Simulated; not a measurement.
Program: an electronic-structure code. Geometries: PBE0-D4/def2-TZVP. ΔE: electronic, gas phase. CBS: MP2 limit from def2 TZ/QZ plus the TZ coupled-cluster correction, frozen cores. This one scheme is used for every species. DFT in def2-TZVPP. Scalar relativity is left out up to krypton.

Consider the ligand exchange at a Zn–C bond: `CC1=CC(C)=[O+][Zn-]([CH3])[O]1` + HCl → `CC1=CC(C)=[O+][Zn-]([Cl])[O]1` + CH₄.

`CC1=CC(C)=[O+][Zn-]([CH3])[O]1`:

Z-matrix (Å, degrees):
```
C
C 1 1.499
H 1 1.093 2 109.0
H 1 1.089 2 112.7 3 -121.8
H 1 1.093 2 109.0 3 116.4
C 2 1.398 1 119.2 3 122.0
O 2 1.268 1 115.3 3 -58.1
C 6 1.398 2 125.1 1 -180.0
H 6 1.081 2 117.4 1 -0.0
Zn 7 1.957 2 125.5 1 -179.9
C 8 1.499 6 119.2 2 180.0
O 8 1.268 6 125.5 2 -0.0
C 10 1.946 7 133.6 2 179.9
H 11 1.093 8 109.0 6 -121.8
H 11 1.089 8 112.7 6 0.0
H 11 1.093 8 109.0 6 121.8
H 13 1.093 10 110.5 7 -84.9
H 13 1.092 10 111.0 7 34.7
H 13 1.092 10 111.0 7 155.4
```

HCl:

Z-matrix (Å, degrees):
```
Cl
H 1 1.279
```

`CC1=CC(C)=[O+][Zn-]([Cl])[O]1`:

```xyz
16

C     0.959    1.581   -1.854
C     0.059    0.849   -0.909
C     0.607   -0.085   -0.024
C    -0.104   -0.842    0.911
C     0.632   -1.803    1.789
O    -1.361   -0.796    1.100
Zn   -2.533    0.355    0.102
Cl   -4.630    0.648    0.186
O    -1.173    1.152   -0.997
H     0.855    2.655   -1.683
H     0.631    1.388   -2.878
H     2.003    1.293   -1.745
H     1.676   -0.235   -0.068
H     1.703   -1.814    1.594
H     0.453   -1.539    2.834
H     0.223   -2.806    1.641
```

CH₄:

Cartesian coordinates in Å:
```
C 0.000 0.000 0.000
H -0.845 -0.142 0.674
H -0.092 -0.681 -0.846
H 0.928 -0.206 0.533
H 0.009 1.028 -0.360
```

CCSD(T)/CBS gives -162.8 kJ/mol.

(1) Another level gave -159.9 kJ/mol. Which?
A. revPBE-D4/def2-TZVPP
B. BHLYP/def2-TZVPP
C. MP2/def2-TZVPP
D. r2SCAN-D4/def2-TZVPP

Largest T1 diagnostic among the species: 0.016.

Results:

(1) D. r2SCAN-D4 -159.9, revPBE-D4 -146.7, MP2/def2-TZVPP -153.7, BHLYP -172.6 kJ/mol.

Leaving LDA and LC-ωPBE aside and taking each functional with its dispersion term where it has one, the values, not all of them listed here, spread over 26.5 kJ/mol, from BHLYP-D4 to PBE-D4. LDA lies +6.6 kJ/mol from PBE without D4. In def2-TZVPP, CCSD(T) changes the Hartree–Fock value by +41.3 kJ/mol (the triples alone add +4.4 kJ/mol) and MP2 by +42.6 kJ/mol.

CCSD(T)/CBS has its own doubt, a few kJ/mol, so smaller differences from it don't rank the levels.

Wall times of runs on species here (2 to 19 atoms): CCSD(T)/def2-TZVPP single point (2 runs), 0.25 to 0.55 s each on 2 threads; PBE0-D4/def2-TZVPP single point (4 runs), 0.2 to 4.2 s each on 2 to 4 threads, plus one NVIDIA H100 GPU for 2 of the runs; r2SCAN-D4/def2-TZVPP single point (4 runs), 0.6 to 6 s each on 2 to 4 threads, plus one NVIDIA H100 GPU for 2 of the runs; PBE0-D4/def2-TZVP relaxation (4 runs), 0.65 to 62 s each on 2 to 4 threads, plus one NVIDIA H100 GPU for 2 of the runs. The processor was AMD EPYC 7R13 (where recorded). Some hosts and some GPUs were shared, and the program was a development build.
